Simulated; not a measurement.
Species: Yb II. Configuration: [Xe] 4f14 5d0.5 6s0.5 (fractional occupations, a model configuration).

All-electron calculation, scalar-relativistic Kohn-Sham, SCAN, spin-polarised, spherical densities, finite nucleus; open shells are filled with parallel spins first (spin-orbit coupling, left out, can overturn this in heavy ions); meta-GGA in the generalised Kohn-Sham scheme; Fermi nuclear charge, rms radius 5.3108 fm. Program: a radial shooting solver on a logarithmic mesh with Libxc functionals.

Energy parts (hartree):
| part | energy |
|---|---|
| total | -14059.9557 |
| kinetic | 15319.1628 |
| electron-nucleus | -34592.5990 |
| Hartree | 5507.3555 |
| exchange-correlation | -293.8750 |

Orbitals (lengths in bohr, moments of r in powers of bohr; <r^-3> diverges for s and p1/2):
[
 {"orbital": "1s up", "occ.": "1", "eigenvalue (hartree)": "-2253.347", "<r^-3>": "-"},
 {"orbital": "1s down", "occ.": "1", "eigenvalue (hartree)": "-2253.346", "<r^-3>": "-"},
 {"orbital": "2s up", "occ.": "1", "eigenvalue (hartree)": "-382.8563", "<r^-3>": "-"},
 {"orbital": "2s down", "occ.": "1", "eigenvalue (hartree)": "-382.8560", "<r^-3>": "-"},
 {"orbital": "2p up", "occ.": "3", "eigenvalue (hartree)": "-337.3144", "<r^-3>": "15980"},
 {"orbital": "2p down", "occ.": "3", "eigenvalue (hartree)": "-337.3141", "<r^-3>": "15980"},
 {"orbital": "3s up", "occ.": "1", "eigenvalue (hartree)": "-86.85687", "<r^-3>": "-"},
 {"orbital": "3s down", "occ.": "1", "eigenvalue (hartree)": "-86.85748", "<r^-3>": "-"},
 {"orbital": "3p up", "occ.": "3", "eigenvalue (hartree)": "-73.03526", "<r^-3>": "3491"},
 {"orbital": "3p down", "occ.": "3", "eigenvalue (hartree)": "-73.03585", "<r^-3>": "3491"},
 {"orbital": "3d up", "occ.": "5", "eigenvalue (hartree)": "-56.19763", "<r^-3>": "457.4"},
 {"orbital": "3d down", "occ.": "5", "eigenvalue (hartree)": "-56.19792", "<r^-3>": "457.3"},
 {"orbital": "4s up", "occ.": "1", "eigenvalue (hartree)": "-17.43827", "<r^-3>": "-"},
 {"orbital": "4s down", "occ.": "1", "eigenvalue (hartree)": "-17.43932", "<r^-3>": "-"},
 {"orbital": "4p up", "occ.": "3", "eigenvalue (hartree)": "-12.88078", "<r^-3>": "787.5"},
 {"orbital": "4p down", "occ.": "3", "eigenvalue (hartree)": "-12.88180", "<r^-3>": "787.5"},
 {"orbital": "4d up", "occ.": "5", "eigenvalue (hartree)": "-6.86610", "<r^-3>": "87.25"},
 {"orbital": "4d down", "occ.": "5", "eigenvalue (hartree)": "-6.86679", "<r^-3>": "87.26"},
 {"orbital": "4f up", "occ.": "7", "eigenvalue (hartree)": "-0.33232", "<r^-3>": "12.24"},
 {"orbital": "4f down", "occ.": "7", "eigenvalue (hartree)": "-0.33023", "<r^-3>": "12.32"},
 {"orbital": "5s up", "occ.": "1", "eigenvalue (hartree)": "-2.26582", "<r^-3>": "-"},
 {"orbital": "5s down", "occ.": "1", "eigenvalue (hartree)": "-2.26618", "<r^-3>": "-"},
 {"orbital": "5p up", "occ.": "3", "eigenvalue (hartree)": "-1.24257", "<r^-3>": "93.00"},
 {"orbital": "5p down", "occ.": "3", "eigenvalue (hartree)": "-1.23711", "<r^-3>": "94.28"},
 {"orbital": "5d up", "occ.": "0.5", "eigenvalue (hartree)": "-0.22649", "<r^-3>": "2.603"},
 {"orbital": "6s up", "occ.": "0.5", "eigenvalue (hartree)": "-0.34346", "<r^-3>": "-"}
]

The highest occupied level is 5d up at -6.163 eV. The density falls to 0.001 e/bohr^3 at r = 4.16 bohr. Summed over all electrons, <r^2> = 48.87 bohr^2, which gives a Langevin (diamagnetic) susceptibility term of -38.7 x 10^-6 cm^3/mol. Spin moment in Bohr magnetons: 1. The spin density at the nucleus is 24.36 e/bohr^3 (1s 0.08, 2s 0.01, 3s 0.24, 4s 0.09, 5s -0.63, 6s 24.56). The electron density at the nucleus is 1.085e+06 e/bohr^3 (large components only).

Empty levels of this run are not shown, since the potential may be unsettled where no density lies.

The calculation behind this took 0.31 s of wall time on one thread (processor not recorded).
